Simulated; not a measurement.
```xyz
10

C     1.1323    0.6140   -1.2915
O     0.2885    0.1864   -0.2697
Ti   -0.6447   -0.1460    1.1661
O    -1.7679   -1.5005    0.8708
F     0.4509   -0.5633    2.4865
F    -1.5614    1.2969    1.6087
H     2.1764    0.4842   -0.9937
H     0.9451    0.0274   -2.1953
H     0.9507    1.6699   -1.5097
H    -1.9699   -2.0691    0.1279
```

Charge 0, multiplicity 1.

Question: List the r2SCAN/def2-TZVPP orbital energies in eV. (Estimate.)

Answer: Computed: Occupied: -4857.25, -665.61, -665.61, -539.34, -516.65, -516.09, -449.44, -449.43, -449.42, -274.98, -64.49, -40.73, -40.70, -40.59, -29.69, -29.49, -26.76, -25.75, -18.02, -12.96, -12.58, -12.09, -12.04, -10.96, -10.85, -10.45, -10.34, -10.16, -9.76, -8.82, -8.45, -7.98, -7.96. Lowest empty: -2.58, -2.44, -1.68, -1.44, -1.27, -0.05, 1.42, 1.88.
